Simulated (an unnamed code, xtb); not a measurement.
## C4H4O4: which of two isomers lies lower

We compare I, `Cc1oc(=O)oc1O`, a singlet, with II, `O=C1OCCOC1=O`, a singlet. Both are isolated molecules in the gas phase, relaxed with B3LYP/def2-SVP; the shapes shown needn't be the lowest conformers.

I (Å):

```xyz
12

C    -0.5800    0.6908    2.4099
C    -0.7010    0.8512    0.9434
C    -1.1908    0.1297   -1.1247
C    -0.4684    1.8498    0.0790
O    -1.1577   -0.2336    0.1742
O    -1.5246   -0.5330   -2.0528
O    -0.7585    1.4415   -1.1999
O    -0.0279    3.0964    0.2535
H     0.1232   -0.1182    2.6702
H    -1.5525    0.4484    2.8706
H    -0.2108    1.6261    2.8533
H     0.0163    3.5408   -0.6055
```

II (Å):

```tsv
atom	x (Å)	y (Å)	z (Å)
C	-0.8458	1.7996	1.9581
C	-0.4006	-0.1594	0.6602
C	-0.9719	0.5929	-0.5150
C	-0.4396	2.5949	0.6804
O	-1.1565	2.3643	2.9620
O	-0.8277	0.4502	1.8814
O	-0.5015	1.9434	-0.5022
O	-0.0915	3.7339	0.7489
H	0.7028	-0.1739	0.6165
H	-0.7610	-1.1975	0.6860
H	-2.0758	0.5821	-0.4872
H	-0.6440	0.1564	-1.4690
```

Energies in hartree; the thermal terms are from GFN2-xTB frequencies at re-optimised GFN2-xTB minima (ideal gas, soft modes damped towards free rotors, one conformer each, 298.15 K, 1 atm) and include the zero-point energy:

```
                              I           II
E, CCSD(T)/def2-SVP  −454.202721  −454.205050
    E, MP2/def2-SVP  −454.128532  −454.129643
  E, MP2/def2-TZVPP  −454.979285  −454.977883
  zero-point energy     0.079943     0.081177
       H(298 K) − E     0.088287     0.088789
       G(298 K) − E     0.048223     0.050719
```

Correct the CCSD(T) difference for the basis set by the MP2 change, then work out ΔE, ΔE₀, ΔH and ΔG for I → II in kcal/mol (1 Eh = 627.51 kcal/mol) and the equilibrium ratio [II]/[I].

1. Differences II − I: CCSD(T) −0.002329, MP2 in the small set −0.001111, MP2 in the large set +0.001402 Eh.
2. ΔE = −0.002329 + (+0.001402 − (−0.001111)) = +0.000184 Eh = +0.12 kcal/mol.
3. ΔE₀ = ΔE + ΔZPE = +0.000184 + (+0.001234) Eh = +0.89 kcal/mol.
4. ΔH = ΔE + (+0.000502) Eh = +0.43 kcal/mol.
5. ΔG = ΔE + (+0.002496) Eh = +1.68 kcal/mol, so ΔS = (ΔH − ΔG)/T = −17.6 J/(mol K).
6. kT = 0.9442 mEh, so K = [II]/[I] = exp(−ΔG/kT) = exp(−2.84) ≈ 0.059.

The sums favour I, but ΔE leans on the basis-set step (CCSD(T) alone has the other sign or is under 1 kcal/mol), so the order isn't settled. An error of 1 kcal/mol in ΔG would change K by a factor of 5.4. Mirror images and further conformers aren't counted.

As drawn, II has 1 C=O, 1 C–C, 1 C–H in place of 1 C–O, 1 C=C, 1 O–H. Structure I has a 5-membered ring, II a 6-membered ring.

Other levels gave ΔE = +24.6 (GFN2-xTB); +3.9 (HF/STO-3G, GFN2-xTB geometries); +0.8 (r2SCAN-D4/def2-SVP, GFN2-xTB geometries); +0.3 (B3LYP/def2-SVP); −0.8 (HF/def2-SVP); −0.7 (MP2/def2-SVP); −1.5 (CCSD(T)/def2-SVP) kcal/mol. The correlated steps freeze 8 core orbitals. Programs: unnamed code, xtb 6.7.1.

Wall time of the runs with 12 atoms in the input: unnamed code (10 runs), 0.18 to 29 s each. They ran on 4 threads of Arm Neoverse V1. Each time covers all that its run computed. The hosts were shared, so the times are rough. The unnamed code was a development build.
